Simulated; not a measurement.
Stretching the Cd1–I3 bond in CdFI (SMILES [F][Cd][I]) (multiplicity 1 held, fragments rigid). Energies count from the point at 2.584 Å.
Geometry at that point (charge 0, multiplicity 1):
```xyz
3

Cd     0.0000     0.0000    -1.0853
F      0.0000     0.0000    -3.0387
I      0.0000     0.0000     1.4989
```

R- and RO- levels are restricted; in cc, def2 and unpolarised 6-31G sets they are followed outwards from rest. Active spaces are followed from a long bond inwards. Curves can end on different states.

Cores are frozen in the correlated methods. Filled d and f shells under p-block atoms count as core.

Run with an electronic-structure code (Gaussian orbitals). Values without a source in brackets are computed. In def2 rows elements past Kr take small-core potentials, without spin–orbit coupling.

R-PBE/def2-TZVPP gives 82.19 kcal/mol for the energy at R = 8.269 Å.

### Question
How do the other levels lie against it? Give each less PBE: R-r2SCAN/def2-TZVPP, R-B3LYP/def2-TZVPP, R-wB97X-V/def2-TZVPP, R-MP2/def2-TZVPP, R-CCSD(T)/def2-TZVPP, SC-NEVPT2 on CASSCF(6,4)/def2-TZVPP, FIC-MRCISD+Q on CASSCF(6,4)/def2-TZVPP.

### Answer
R-r2SCAN/def2-TZVPP 8.64; R-B3LYP/def2-TZVPP 7.73; R-wB97X-V/def2-TZVPP 48.27; R-MP2/def2-TZVPP 1.63; R-CCSD(T)/def2-TZVPP -41.96; SC-NEVPT2 on CASSCF(6,4)/def2-TZVPP -13.20; FIC-MRCISD+Q on CASSCF(6,4)/def2-TZVPP -13.92 kcal/mol. 4 of 7 lie above PBE; the widest gap is to R-wB97X-V/def2-TZVPP. The R-CCSD(T) value, far below the two multireference levels, is a failure of restricted coupled cluster at so long a bond and not the bond's true energy.

Doubts at one or more of the structures used: a restricted determinant that unrestricted orbitals would lower (R-PBE/def2-TZVPP, R-r2SCAN/def2-TZVPP, R-B3LYP/def2-TZVPP, R-wB97X-V/def2-TZVPP, R-MP2/def2-TZVPP, R-CCSD(T)/def2-TZVPP); other coupled-cluster roots lie near (R-CCSD(T)/def2-TZVPP); T1 above 0.05 (R-CCSD(T)/def2-TZVPP); active orbitals that take no part (SC-NEVPT2 on CASSCF(6,4)/def2-TZVPP, FIC-MRCISD+Q on CASSCF(6,4)/def2-TZVPP).

The program is a quantum-chemistry and plane-wave code.
